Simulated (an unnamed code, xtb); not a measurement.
GFN2-xTB against PBE0-D3(BJ) for C3H5 (SMILES C=C[CH2]), multiplicity 2. Each level is taken at its own relaxed geometries (xtb for GFN2-xTB; the unnamed code for the rest; where no basis is named, def2-TZVP; DFT functionals carry a dispersion term only where D3 is named).

The structure compared is the lowest at PBE0-D3(BJ) among those that both levels reach and that pass the checks made (modes over 15 cm⁻¹, clear bonding, no singlet with degenerate open orbitals and, where defined, T1 under 0.022 for singlets or 0.03 for open shells and <S²> within 0.1 of the pure value). Its geometry at PBE0-D3(BJ):

```xyz
8

C      1.2211    -0.1624     0.0044
C     -0.0006     0.4750    -0.0051
C     -1.2207    -0.1653    -0.0008
H      1.2840    -1.2448     0.0163
H      2.1491     0.3940     0.0004
H     -0.0018     1.5627    -0.0169
H     -2.1501     0.3888    -0.0089
H     -1.2810    -1.2479     0.0108
```
Charge 0, spin multiplicity 2.

```csv
quantity,GFN2-xTB,PBE0-D3(BJ),GFN2-xTB − PBE0-D3(BJ)
mean C–C bond (Å),1.372,1.378,-0.006
mean C–H bond (Å),1.077,1.084,-0.007
highest mode (cm⁻¹),3156,3264,-107
harmonic zero-point energy (kcal/mol),40.56,41.53,-0.96
```

The ab initio and DFT runs are unrestricted. Only some starts were tried; other isomers or loose complexes may lie lower. Modes are matched by rank, not by symmetry. 

PBE0-D3(BJ) is itself an approximate functional, so these are differences between two approximations. Differences are taken before rounding.
Like structures have the same bonds, angles within 12° and torsions within 30°; open shells and d-metal species must also agree within 0.045 Å and 12 % in the top mode, and such a diatomic may not be both longer by over 0.015 Å and stiffer by over 3 % at one level, to screen out the grossest mismatches of electronic state.
GFN2-xTB: This xTB method has no spin polarisation; the multiplicity only sets the occupations.
Bonds are judged by distance (1.2 times the sum of covalent radii, 1.32 for bridging hydrogen, 1.5 where pieces are held stiffly; atoms across a flat four-ring of two O, N, S or halogen bridges, and doubly bridged s-block atoms, are not joined).
